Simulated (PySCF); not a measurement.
# Unknown compound

The spectra below were simulated for a compound C8H12.

1H NMR (400 MHz, computed): δ 5.96 (m, 2H), 2.87 (m, 4H), 1.67 (s, 6H).

13C{1H} NMR (computed): δ 132.2 (CH), 130.7 (C), 37.9 (CH2), 21.0 (CH3).

PySCF calculation with geometry from GFN2-xTB and PBE0/pcSseg-1 with gauge-including orbitals; non-relativistic Hamiltonian, a single conformation, averaged over atoms made equivalent by symmetry, fast rotation or ring inversion, isolated molecule.

δ = σ(ref) − σ, references computed at the same level: TMS for 1H (σref 31.72), 13C (σref 186.93).

Problem. Choose the structure that fits.
A. CCC1=CCC=CC1
B. C=CC(=C=CC)CC
C. CC1=C(C)CC=CC1

Solution. C. 

1. Rings plus π bonds: 3 (1 ring in the answer).
2. 4 carbon signals for 8 carbons: some carbons are equivalent by symmetry or fast rotation.
3. Carbon types of the structure: 2 × C, 2 × CH, 2 × CH2, 2 × CH3, which accounts for all hydrogens.
4. δC 132.2: alkene CH; an sp2 carbon of a C=C bond.
5. δC 130.7: fully substituted alkene carbon; as expected for a trigonal carbon in a double bond.
6. δC 37.9: allylic sp3 CH2; aliphatic region, no heteroatom directly attached.
7. δC 21.0: allylic methyl carbon; a saturated carbon with 1 carbon neighbour and no heteroatom attached.
8. δH 2.87: hydrogen on an allylic sp3 CH2; allylic position.

The others: C=CC(=C=CC)CC would give 8 carbon signals, not 4; CCC1=CCC=CC1 would give 8 carbon signals, not 4.

Shifts are as computed. Against solution values, carbons near 30 ppm lie about +3 ppm off and those near 130 ppm about +5 ppm. Of 1211 compounds with measured shifts, 218 miss one by over three times the rms of a fit or turn the order of signals round; such compounds aren't used in these exercises. No couplings were computed; multiplicities are counted from neighbouring protons, with m where these are inequivalent, close in shift, in a saturated or five-membered ring or joined by F or P, and br s for small geminal =CH2 splittings.

Cost: 3 timed runs behind this (PBE0/pcSseg-1 NMR shielding; inputs of 20 atoms) took 26 to 32 s of wall time each, on one thread of Arm Neoverse V1 (where recorded). Some hosts were shared with other jobs, which can slow a run.
